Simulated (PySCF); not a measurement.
## Ions at one geometry of RaBr2

PySCF 2.14.0, RKS PBE0, Ra CRENBL with ECP78, Br def2-SVP; non-relativistic Hamiltonian with scalar-relativistic core potentials where named; density fitting; no spin-orbit coupling; singlets restricted, open shells unrestricted. The geometry is relaxed for charge 0, singlet, vacuum:

```xyz
3

Ra    0.0000    0.0000   -0.5007
Br    2.7316    0.0000    0.7380
Br   -2.7316    0.0000    0.7380
```

Energies count from the relaxed state; an electron taken off or put on is at rest in vacuum. Charges and spins are Mulliken's.

```csv
state,energy (eV),spin squared,charge on Ra1 (e),spin on Ra1 (e),dipole about the centre of mass (D)
"charge 0, singlet, vacuum",0.00,0.00,1.12,0.00,7.36
"charge -1, doublet, vacuum",-1.16,0.75,0.23,1.00,0.14
```

Q: What does the state charge +1, doublet, vacuum give?

A: energy (eV) 8.85, spin squared 0.76, charge on Ra1 (e) 1.40, spin on Ra1 (e) -0.04, dipole about the centre of mass (D) 4.82.

With an electron taken off (doublet) the charges change, summed by element, by Ra +0.27 e, Br +0.73 e. The vertical ionisation energy is 8.85 eV, against −ε(HOMO) = 6.96 eV of the relaxed state. The level lies 1.9 eV too high, as is usual for semilocal functionals and global hybrids, which keep a self-interaction error.

With an electron put on (doublet) the charges change, summed by element, by Ra -0.90 e, Br -0.10 e. The vertical electron affinity is 1.16 eV, against −ε(LUMO) = 2.25 eV of the relaxed state. The basis has no diffuse functions, which an added electron needs. The added electron's level lies above zero.

Open shells may have lower solutions than those found.

Timing: 4 timed runs behind this (inputs of 3 atoms) took 2.4 s to 2.8 min of wall time each, on 2 threads of Arm Neoverse V1. The hosts were shared with other jobs.
